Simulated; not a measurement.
Results of a calculation; reference values are marked as such.
Neutral neon, configuration [Ne].

Level of theory: non-relativistic Kohn-Sham, TPSS, spin-polarised, spherical densities, point nucleus; meta-GGA in the generalised Kohn-Sham scheme (a radial shooting solver on a logarithmic mesh with Libxc functionals).

Energy parts (hartree):
part                      energy
total                 -128.98111
kinetic                128.67550
electron-nucleus      -311.08129
Hartree                 65.92810
exchange-correlation   -12.50342

Orbitals (lengths in bohr, moments of r in powers of bohr):
1s: occ. 2; eigenvalue (hartree) -30.65915; <1/r> 9.610
2s: occ. 2; eigenvalue (hartree) -1.36362; <1/r> 1.635
2p: occ. 6; eigenvalue (hartree) -0.49625; <1/r> 1.436

The highest occupied level is 2p at -13.504 eV. Virial ratio -V/T = 2.00238. Summed over all electrons, <r^2> = 9.751 bohr^2, which gives a Langevin (diamagnetic) susceptibility term of -7.72 x 10^-6 cm^3/mol.

Run on one thread of a shared host, so times are rough (Intel(R) Xeon(R) Platinum 8488C): 0.12 s of CPU time, 0.12 s wall, 13 iterations on 2597 mesh points.
